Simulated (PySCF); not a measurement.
Bonds (- single, = double, # triple, : aromatic): O1-C2, C2-C3, C3:C4, C4:C5, C5:C6, C6:C7, C7:C8, C2-C9, C9-F10, C9-F11, C9-F12, C8:C3. O1 carries H13; C2 carries H14; C4 carries H15; C5 carries H16; C6 carries H17; C7 carries H18; C8 carries H19. Stereochemistry as in O[C@@H](c1ccccc1)C(F)(F)F.

Theory: PBE0-D3(BJ)/def2-SVP structure, NMR shieldings at PBE0/pcSseg-1/GIAO, in PySCF (one averaged value for each set of equivalent atoms, no solvent, a single conformation, non-relativistic Hamiltonian).

Scale: 13C against TMS (reference shieldings calculated alike).

Task: Do the 13C shifts follow the atomic charges (in e)? Tabulate both.

Result: 
```json
{"atoms": "C3", "hybridisation": "sp2", "δ (ppm)": "137.9", "σ para (ppm)": "-215", "Hirshfeld": "-0.02", "IAO": "-0.02", "Mulliken": "-0.33", "ESP-fitted": "+0.37"}
{"atoms": "C6", "hybridisation": "sp2", "δ (ppm)": "135.0", "σ para (ppm)": "-204", "Hirshfeld": "-0.05", "IAO": "-0.15", "Mulliken": "-0.08", "ESP-fitted": "-0.21"}
{"atoms": "C5/C7", "hybridisation": "sp2", "δ (ppm)": "133.6", "σ para (ppm)": "-203", "Hirshfeld": "-0.05", "IAO": "-0.15", "Mulliken": "-0.08", "ESP-fitted": "-0.09"}
{"atoms": "C4/C8", "hybridisation": "sp2", "δ (ppm)": "133.6", "σ para (ppm)": "-198", "Hirshfeld": "-0.05", "IAO": "-0.15", "Mulliken": "+0.02", "ESP-fitted": "-0.30"}
{"atoms": "C9", "hybridisation": "sp3", "δ (ppm)": "129.8", "σ para (ppm)": "-192", "Hirshfeld": "+0.25", "IAO": "+0.79", "Mulliken": "+0.83", "ESP-fitted": "+0.52"}
{"atoms": "C2", "hybridisation": "sp3", "δ (ppm)": "75.2", "σ para (ppm)": "-133", "Hirshfeld": "+0.02", "IAO": "+0.05", "Mulliken": "+0.08", "ESP-fitted": "-0.16"}
```

Correlation coefficients of δ with charge over these carbons: Hirshfeld -0.07, IAO -0.06, Mulliken -0.11, ESP-fitted +0.24; with the paramagnetic shielding -0.99. Among the 4 sp2 carbons alone: Hirshfeld +0.96, IAO +0.94, Mulliken -0.94, ESP-fitted +0.89. With so few points, grouped by hybridisation, these coefficients are fragile. Charge is one influence among several: hybridisation and low-lying excitations act through the paramagnetic term.

Shifts are as computed. Against solution values, carbons near 30 ppm lie about +2 ppm off and those near 130 ppm about +5 ppm. Of 1313 compounds with measured shifts, 239 miss one by over three times the rms of a fit or turn the order of signals round; such compounds aren't used in these exercises.

The PBE0/pcSseg-1 NMR shielding run behind this (19 atoms in its input) took 28 s of wall time on 2 threads of Intel Xeon Platinum 8375C, with a peak memory of 1.9 GiB. The host was shared with other jobs, which can slow a run.
